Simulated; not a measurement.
The numbers below are computed, except where a source is named.
Task: Ionisation of the berkelium ion Bk+, [Rn] 5f9 7s1, to [Rn] 5f9 as the strength of local exchange is varied. Level of theory: Dirac Kohn-Sham, Slater X-alpha exchange (alpha = 2/3 is LDA exchange), no correlation, spin-unpolarised, spherical densities, finite nucleus; open shells fill j = l - 1/2 first; Fermi nuclear charge, rms radius 5.82 fm (estimated from 0.836 A^(1/3) + 0.57 fm) (a radial shooting solver on a logarithmic mesh with Libxc functionals).

| alpha | E(Bk+) (hartree) | exchange (hartree) | IE (eV) | -e of the level emptied (eV) | <r> of it (bohr) |
|---|---|---|---|---|---|
| 0.554 | -32088.0729 | -416.2055 | 10.904 | 8.026 (7s1/2) | 3.757 |
| 0.667 | -32173.0862 | -502.5081 | 11.490 | 8.604 (7s1/2) | 3.666 |
| 0.738 | -32226.6235 | -556.9749 | 11.870 | 8.984 (7s1/2) | 3.610 |
| 0.877 | -32331.7076 | -664.1444 | 12.641 | 9.760 (7s1/2) | 3.505 |
| x | -32198.7121 | -528.5676 | 11.671 | 8.784 (7s1/2) | 3.639 |

Which alpha was used in the last row?

Result: alpha = 0.701. NIST Atomic Spectra Database: 11.9 +/- 0.4 eV (semi-empirical). The Delta-SCF value meets it near alpha = 0.74. Spin polarisation and multiplet splitting are left out, so open shells lie too high by an amount that depends on their filling.

Beside tabulated values, note that spin-unpolarised runs miss the spin-polarisation part of the exchange energy of open shells.

Run times: 10 timed runs behind this took 0.17 to 0.19 s of wall time each (median 0.19 s), on one thread (processor not recorded).
